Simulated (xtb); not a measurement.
xtb input (GFN-FF):

```bash
xtb mol.xyz --gfnff --opt tight --chrg 0 --uhf 1
```
mol.xyz:
```
4

Se    -0.25163197     0.14091670    -0.01398978
F     -1.02435642    -1.47659625     0.26426402
F      0.72848531     1.57343437    -0.54137923
F      1.24648076    -0.62919008     0.32996550
```

Output:

```
-----------------------------------------------------------
     |                   =====================                   |
     |                           x T B                           |
     |                   =====================                   |
     |                         S. Grimme                         |
     |          Mulliken Center for Theoretical Chemistry        |
     |                    University of Bonn                     |
      -----------------------------------------------------------

   xtb is free software: you can redistribute it and/or modify it under
   the terms of the GNU Lesser General Public License as published by
   the Free Software Foundation, either version 3 of the License, or
   (at your option) any later version.

   xtb is distributed in the hope that it will be useful,
   but WITHOUT ANY WARRANTY; without even the implied warranty of
   MERCHANTABILITY or FITNESS FOR A PARTICULAR PURPOSE.  See the
   GNU Lesser General Public License for more details.

   Cite this work as:
   * C. Bannwarth, E. Caldeweyher, S. Ehlert, A. Hansen, P. Pracht,
     J. Seibert, S. Spicher, S. Grimme, WIREs Comput. Mol. Sci., 2020, 11,
     e01493. DOI: 10.1002/wcms.1493

   for GFN2-xTB:
   * C. Bannwarth, S. Ehlert and S. Grimme., J. Chem. Theory Comput., 2019,
     15, 1652-1671. DOI: 10.1021/acs.jctc.8b01176
   for GFN1-xTB:
   * S. Grimme, C. Bannwarth, P. Shushkov, J. Chem. Theory Comput., 2017,
     13, 1989-2009. DOI: 10.1021/acs.jctc.7b00118
   for GFN0-xTB:
   * P. Pracht, E. Caldeweyher, S. Ehlert, S. Grimme, ChemRxiv, 2019, preprint.
     DOI: 10.26434/chemrxiv.8326202.v1
   for GFN-FF:
   * S. Spicher and S. Grimme, Angew. Chem. Int. Ed., 2020, 59, 15665-15673.
     DOI: 10.1002/anie.202004239

   for ALPB and GBSA implicit solvation:
   * S. Ehlert, M. Stahn, S. Spicher, S. Grimme, J. Chem. Theory Comput.,
     2021, 17, 4250-4261. DOI: 10.1021/acs.jctc.1c00471

   for ddCOSMO and CPCM-X implicit solvation:
   * M. Stahn, S. Ehlert, S. Grimme, J. Phys. Chem. A,
     2023, XX, XXXX-XXXX. DOI: 10.1021/acs.jpca.3c04382

   for DFT-D4:
   * E. Caldeweyher, C. Bannwarth and S. Grimme, J. Chem. Phys., 2017,
     147, 034112. DOI: 10.1063/1.4993215
   * E. Caldeweyher, S. Ehlert, A. Hansen, H. Neugebauer, S. Spicher,
     C. Bannwarth and S. Grimme, J. Chem. Phys., 2019, 150, 154122.
     DOI: 10.1063/1.5090222
   * E. Caldeweyher, J.-M. Mewes, S. Ehlert and S. Grimme, Phys. Chem. Chem. Phys.
     2020, 22, 8499-8512. DOI: 10.1039/D0CP00502A

   for sTDA-xTB:
   * S. Grimme and C. Bannwarth, J. Chem. Phys., 2016, 145, 054103.
     DOI: 10.1063/1.4959605

   in the mass-spec context:
   * V. Asgeirsson, C. Bauer and S. Grimme, Chem. Sci., 2017, 8, 4879.
[...]
   gradient norm :     0.0001940 Eh/α   predicted    -0.8196510E-06 (   8.75%)
   displ. norm   :     0.0027714 α      lambda       -0.2041543E-06
   maximum displ.:     0.0020279 α      in ANC's #1, #3, #4, ...

   *** GEOMETRY OPTIMIZATION CONVERGED AFTER 12 ITERATIONS ***

------------------------------------------------------------------------
 total energy gain   :        -0.0412742 Eh      -25.9000 kcal/mol
 total RMSD          :         1.1238375 a0        0.5947 Å
 total power (kW/mol):        -9.0304511 (step)********** (real)
------------------------------------------------------------------------

 ANCopt (total)                0 d,  0 h,  0 min,  0.002 sec
 optimizer setup                ...        0 min,  0.000 sec (  7.072%)
 model hessian                  ...        0 min,  0.000 sec ( 13.998%)
 ANC generation                 ...        0 min,  0.000 sec (  9.238%)
 coordinate transformation      ...        0 min,  0.000 sec (  2.523%)
 single point calculation       ...        0 min,  0.000 sec ( 17.084%)
 optimization log               ...        0 min,  0.000 sec ( 16.021%)
 hessian update                 ...        0 min,  0.000 sec (  1.136%)
 rational function              ...        0 min,  0.000 sec ( 14.716%)

================
 final structure:
================
4
 xtb: 6.7.1 (edcfbbe)
Se          -0.01018413558924        0.15954027199694        0.58183523122613
F           -0.97740180022079       -0.98524846498960       -0.21346028108361
F            0.24631036688509        1.14407066478386       -0.77590432889041
F            1.44025324892494       -0.70979773179120        0.44638988874788

 Bond Distances (Angstroems)
 ---------------------------
Se1-F2=1.6966        Se1-F3=1.6966        Se1-F4=1.6964        F2-Se1=1.6966        F3-Se1=1.6966        F4-Se1=1.6964
 Se F  Rav=1.6966 sigma=0.0001  Rmin=1.6964  Rmax=1.6966     3

 selected bond angles (degree)
 --------------------
F3-Se1-F2= 95.89               F4-Se1-F2= 95.98               F4-Se1-F3= 95.98

 selected dihedral angles (degree)
 ---------------------------------

           -------------------------------------------------
          |                Final Singlepoint                |
           -------------------------------------------------
         :::::::::::::::::::::::::::::::::::::::::::::::::::::
         ::                     SUMMARY                     ::
         :::::::::::::::::::::::::::::::::::::::::::::::::::::
         :: total energy              -0.269719301596 Eh    ::
         :: gradient norm              0.000195249483 Eh/a0 ::
         ::.................................................::
         :: bond energy               -0.231824737621 Eh    ::
         :: angle energy               0.001989758582 Eh    ::
         :: torsion energy             0.000000000000 Eh    ::
         :: repulsion energy           0.016857064496 Eh    ::
         :: electrostat energy        -0.055773999890 Eh    ::
         :: dispersion energy         -0.000967387163 Eh    ::
         :: HB energy                  0.000000000000 Eh    ::
         :: XB energy                  0.000000000000 Eh    ::
         :: bonded atm energy          0.000000000000 Eh    ::
         :: external energy            0.000000000000 Eh    ::
         :: add. restraining           0.000000000000 Eh    ::
         :: total charge               0.000000000000 e     ::
         :::::::::::::::::::::::::::::::::::::::::::::::::::::

           -------------------------------------------------
          |                Property Printout                |
           -------------------------------------------------

molecular dipole:
                 x           y           z       tot (Debye)
 q only:       -0.387       0.538       1.195       3.473
           -------------------------------------------------
          |                Geometry Summary                 |
           -------------------------------------------------

      molecular mass/u    :      135.9545980
   center of mass at/Å    :        0.0931841       0.0156637       0.2620412
  moments of inertia/u·Å² :        0.8547246E+02   0.8558036E+02   0.1207063E+03
rotational constants/cm⁻¹ :        0.1972288E+00   0.1969801E+00   0.1396583E+00

 * 3 selected distances

     #   Z          #   Z                                           value/Å
     1  34 Se       2   9 F                                       1.6966281
     1  34 Se       3   9 F                                       1.6966281 (max)
     1  34 Se       4   9 F                                       1.6964266 (min)

 * 1 distinct bonds (by element types)

   Z      Z             #   av. dist./Å        max./Å        min./Å
   9 F   34 Se          3     1.6965609     1.6966281     1.6964266

optimized geometry written to: xtbopt.xyz

           -------------------------------------------------
          | TOTAL ENERGY               -0.269719301596 Eh   |
          | GRADIENT NORM               0.000195249483 Eh/α |
           -------------------------------------------------
########################################################################
[WARNING] Runtime exception occurred
-1- gfnff_setup: Could not read topology file.
########################################################################

------------------------------------------------------------------------
------------------------------------------------------------------------
 total:
 SCF:
Note: The following floating-point exceptions are signalling: IEEE_UNDERFLOW_FLAG IEEE_DENORMAL
normal termination of xtb
 ANC optimizer:
```
